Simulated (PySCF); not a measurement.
Screening by computed properties: pick the candidate that meets the target.

Species are written as SMILES; each is one conformer at its optimised geometry, gas phase, non-relativistic unless stated. Electronic properties by PySCF.

Dipoles, sizes and rotational constants follow the conformer. The torsions of the flexible species, by atom-mapped SMILES:
- `[N:1]#[C:2]/[CH:3]=[C:4](\[C:5]#[N:6])[CH2:7][NH2+:8]`: C3–C4–C7–N8 -18°, H–N8–C7–C4 -144°, H–N8–C7–C4 49°
- `[CH3:1][SiH:2][C:3]([CH3:4])([CH3:5])[Cl:6]`: C1–Si2–C3–C4 53°
- `[CH3:1][C@@H:2]([SiH2:3])[CH2:4][CH2:5][Cl:6]`: C1–C2–C4–C5 173°, C2–C4–C5–Cl6 -178°
- `[CH3:1][O:2][CH2:3][C:4]1[CH2:5][CH2:6][CH2:7]1`: C1–O2–C3–C4 -66°, O2–C3–C4–C5 157°
- `[F:1][C:2]([F:3])([F:4])[CH2:5][NH+:6][SiH2:7][SiH3:8]`: F1–C2–C5–N6 178°, C2–C5–N6–Si7 -63°, C5–N6–Si7–Si8 -147°

(1) Wanted: isotropic g value below 2.0029 (unrestricted B3LYP/pcH-1, mean-field spin–orbit) and smallest rotational constant above 1.2 GHz (GFN2-xTB), at GFN2-xTB geometries. Which candidate meets both?
A. `N#C/C=C(\C#N)C[NH2+]` [radical]
B. `COC[C]1CCC1` [radical]
C. `C[C@@H]([SiH2])CCCl` [radical]
D. `C[SiH]C(C)(C)Cl` [radical]
E. `FC(F)(F)C[NH+][SiH2][SiH3]` [radical]

Answers

(1) B. Computed values:
```
                             species  isotropic g value  smallest rotational constant
               COC[C]1CCC1 [radical]            2.00268                     1.429 GHz
           C[SiH]C(C)(C)Cl [radical]            2.00306                     1.481 GHz
       C[C@@H]([SiH2])CCCl [radical]            2.00369                     0.834 GHz
      N#C/C=C(\C#N)C[NH2+] [radical]            2.00384                     1.021 GHz
FC(F)(F)C[NH+][SiH2][SiH3] [radical]            2.00520                     0.557 GHz
```

Time and hardware: 5 timed runs behind this (inputs of 13 to 18 atoms) took 65 to 98 s of wall time each (median 76 s), on one thread of various Arm Neoverse and Intel Xeon processors. The hosts were shared, so the times are rough.
